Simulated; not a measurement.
The numbers below are computed, except where a source is named.
Ra LXXIII, configuration [Ne] 3s2 3p4 (the NIST ground configuration). Code: a radial shooting solver on a logarithmic mesh with Libxc functionals. Model: scalar-relativistic Kohn-Sham, PBE, spin-polarised, spherical densities, point nucleus; open shells are filled with parallel spins first (spin-orbit coupling, left out, can overturn this in heavy ions).

Normalised radial functions P(r) = r R(r), r in bohr:

r	3s down	3p down
0.000973	0.5285	0.0186
0.00134	0.6486	0.0312
0.001845	0.7833	0.0522
0.002562	0.9278	0.0881
0.003528	1.0571	0.1460
0.004858	1.1430	0.2393
0.00669	1.1360	0.3855
0.009213	0.9691	0.6043
0.01279	0.5590	0.9171
0.01761	-0.1052	1.2913
0.02426	-0.9401	1.6464
0.0334	-1.6439	1.7824
0.046	-1.7040	1.3968
0.06335	-0.6778	0.2606
0.08794	1.2640	-1.4497
0.1211	2.7914	-2.7292
0.1668	2.7172	-2.6579
0.2297	1.4127	-1.4668
0.3163	0.3577	-0.4131
0.4391	0.0332	-0.0451

3s down: eigenvalue -10057.0 eV, 2 radial nodes at r = 0.0169, 0.0717 bohr, <r> = 0.148 bohr, 90 % of the charge inside 0.216 bohr. 3p down: eigenvalue -9191.1 eV, 1 radial node at r = 0.0669 bohr, <r> = 0.148 bohr, 90 % of the charge inside 0.220 bohr.

Run time: the calculation behind this took 0.22 s (wall time) on one thread (processor not recorded).
